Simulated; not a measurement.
## COTeZn: where a starting geometry ends

The starting geometry of this gas-phase singlet was optimised with GFN2-xTB.

| atom | x (Å) | y (Å) | z (Å) |
| --- | --- | --- | --- |
| C | -1.2743 | 0.5499 | 0.3222 |
| O | -0.2050 | 0.2811 | -0.1095 |
| Te | -2.4950 | 0.5400 | 1.8474 |
| Zn | -2.2464 | 1.4687 | -1.4889 |

Q: Where would you expect an optimisation with B3LYP-D3(BJ)/def2-SVP to take it?

A: It falls apart into COTe + Zn. Contacts that open: C1–Zn4 (2.25 → 3.58 Å).

The energy falls by 0.67 eV over 10 steps:

| step | E − E(last) (eV) |
| --- | --- |
| 1 | 0.670 |
| 2 | 0.454 |
| 3 | 0.283 |
| 4 | 0.108 |
| 5 | 0.009 |
| 6 | 0.001 |
| 7 | 0.000 |
| 8 | 0.000 |
| 9 | 0.000 |
| 10 | 0.000 |

Final geometry (Å):

```csv
atom,x (Å),y (Å),z (Å)
C,-0.9469,0.3085,0.7081
O,-0.0195,0.1668,0.0372
Te,-2.5250,0.5550,1.8325
Zn,-2.7294,1.8094,-2.0067
```

No frequencies were run, so the end isn't proven a minimum. Atoms past krypton carry core potentials, without spin–orbit terms. Run with an electronic-structure code, 18 s on 2 threads of Arm Neoverse V1, on a shared host.
